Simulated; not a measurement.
Isoelectronic series with 41 electrons, each ion in its NIST ground configuration. Method: scalar-relativistic Kohn-Sham, PBE, spin-polarised, spherical densities, finite nucleus; open shells are filled with parallel spins first (spin-orbit coupling, left out, can overturn this in heavy ions); Fermi nuclear charge, rms radius of each element as measured or else 0.836 A^(1/3) + 0.57 fm; computed with a radial shooting solver on a logarithmic mesh with Libxc functionals. Total energies (hartree) and mean radii <r> (bohr) (* marks an orbital that is empty in some or all of the ions):

| ion | configuration | E (hartree) | 4d down* | 4d up | 4p down | 4p up | 4s down |
|---|---|---|---|---|---|---|---|
| Am54+ | [Kr] 4d5 | -28186.4664 | 0.2957 | 0.2954 | 0.2973 | 0.2970 | 0.2821 |
| Cm55+ | [Kr] 4d5 | -28912.2208 | 0.2913 | 0.2910 | 0.2929 | 0.2926 | 0.2775 |
| Bk56+ | [Kr] 4d5 | -29650.0870 | 0.2870 | 0.2868 | 0.2886 | 0.2883 | 0.2730 |
| Cf57+ | [Kr] 4d5 | -30400.6057 | 0.2829 | 0.2826 | 0.2844 | 0.2842 | 0.2686 |
| Es58+ | [Kr] 4d5 | -31164.3781 | 0.2789 | 0.2786 | 0.2803 | 0.2801 | 0.2643 |
| Fm59+ | [Kr] 4d5 | -31941.2551 | 0.2750 | 0.2747 | 0.2764 | 0.2762 | 0.2601 |
| Md60+ | [Kr] 4d5 | -32731.9980 | 0.2711 | 0.2709 | 0.2725 | 0.2723 | 0.2559 |
| No61+ | [Kr] 4d5 | -33536.6549 | 0.2674 | 0.2672 | 0.2687 | 0.2685 | 0.2519 |
| Lr62+ | [Kr] 4d5 | -34355.0155 | 0.2638 | 0.2636 | 0.2650 | 0.2648 | 0.2479 |
| Rf63+ | [Kr] 4d5 | -35188.3535 | 0.2603 | 0.2601 | 0.2614 | 0.2612 | 0.2440 |
| Db64+ | [Kr] 4d5 | -36036.5339 | 0.2569 | 0.2566 | 0.2579 | 0.2577 | 0.2402 |
| Sg65+ | [Kr] 4d5 | -36899.8993 | 0.2535 | 0.2533 | 0.2545 | 0.2543 | 0.2365 |
| Bh66+ | [Kr] 4d5 | -37778.8099 | 0.2502 | 0.2500 | 0.2511 | 0.2509 | 0.2328 |
| Hs67+ | [Kr] 4d5 | -38673.9130 | 0.2470 | 0.2469 | 0.2478 | 0.2477 | 0.2292 |
| Mt68+ | [Kr] 4d5 | -39584.0758 | 0.2439 | 0.2437 | 0.2446 | 0.2445 | 0.2257 |
| Ds69+ | [Kr] 4d5 | -40511.2715 | 0.2409 | 0.2407 | 0.2415 | 0.2413 | 0.2222 |

Timing: 16 timed runs behind this took 0.17 to 0.2 s of wall time each (median 0.18 s), on one thread (processor not recorded).
